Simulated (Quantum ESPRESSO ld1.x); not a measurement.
Values are calculated unless marked as measured or tabulated.
Q: The mean radii <r> (bohr) of the occupied orbitals of an atom or ion are listed with their occupations. Code: ld1.x of Quantum ESPRESSO 7.5. Model: scalar-relativistic Kohn-Sham, revPBE, spin-unpolarised, spherical densities, point nucleus.

orbital  occ.      <r>
1s          2  0.01236
2s          2  0.05189
2p          6  0.04936
3s          2   0.1341
3p          6   0.1401
3d         10   0.1278
4s          2   0.2885
4p          6   0.3140
4d         10   0.3246
4f         14   0.3155
5s          2   0.5880
5p          6   0.6651
5d         10   0.7664
6s          2    1.251
6p          6    1.508
5f          7    1.043

Name the element and its charge.

A: Z = 98, californium, charge +5: Cf5+ in [Rn] 5f7. The 1s radius gives Z: for a bare nucleus <r> = (2 gamma + 1)/(2Z) with gamma = sqrt(1 - (Z/c)^2), 0.01223 bohr for Z = 98, and screening makes it slightly larger (0.01236 here). The occupations add up to 93, and the charge is Z minus that.

Time and hardware: the run behind this took 0.96 s (wall time) on one thread of Intel Xeon at 2.6 GHz. The host was shared with other jobs, which can slow a run.
